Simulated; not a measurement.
Reactions of `C[CH](C)[Mg][CH](C)C`.

Calculated with an electronic-structure code (gas phase, PBE0-D4/def2-TZVP geometries, no zero-point term in ΔE). CCSD(T)/CBS is the MP2 limit (def2-TZVPP, def2-QZVPP) plus CCSD(T) − MP2 in def2-TZVPP, frozen cores. DFT in def2-TZVPP. def2 core potentials past Kr. For Ga, Hf, Mg, Zr outer-core shells are correlated without core-valence functions, which leaves a few kJ/mol of doubt a bond. Scalar relativity is left out up to krypton. Each species was taken in one conformer, which may not be the lowest.

```tsv
reaction	CCSD(T)/CBS(def2) (eV)
`C[CH](C)[Mg][CH](C)C` + `CC(C)(C)N` → `CC(C)NC(C)(C)C` + `C[CH](C)[MgH]`	0.31
`C[CH](C)[Mg][CH](C)C` + `OBS` → `C[CH](C)[Mg][OH]` + `CC(C)BS`	-0.53
`C[CH](C)[Mg][CH](C)C` + `[NH2][Zr]([F])([F])[F]` → `CC(C)[NH][Zr]([F])([F])[F]` + `C[CH](C)[MgH]`	0.09
`C[CH](C)[Mg][CH](C)C` + `C[CH](C)[GaH2]` → `C[CH](C)[GaH][CH](C)C` + `C[CH](C)[MgH]`	?
`C[CH](C)[Mg][CH](C)C` + `[NH2][Hf]([Cl])([Cl])[Cl]` → `CC(C)[NH][Hf]([Cl])([Cl])[Cl]` + `C[CH](C)[MgH]`	0.09
```

Problem. Fill in the missing values. (Estimate.)

Solution. The program gave: `C[CH](C)[Mg][CH](C)C` + `C[CH](C)[GaH2]` → `C[CH](C)[GaH][CH](C)C` + `C[CH](C)[MgH]`: -0.20 eV.

Largest T1 diagnostic: 0.017, for `[NH2][Zr]([F])([F])[F]`.

Wall times of runs on species here: PBE0-D4/def2-TZVP vibrational analysis (9 runs), 20 s to 5.2 min each. They ran on 2 to 5 threads of various AMD EPYC, Arm Neoverse and Intel Xeon processors (where recorded), plus one NVIDIA H100 GPU for one of the runs. Some shared hosts and GPUs; development build.
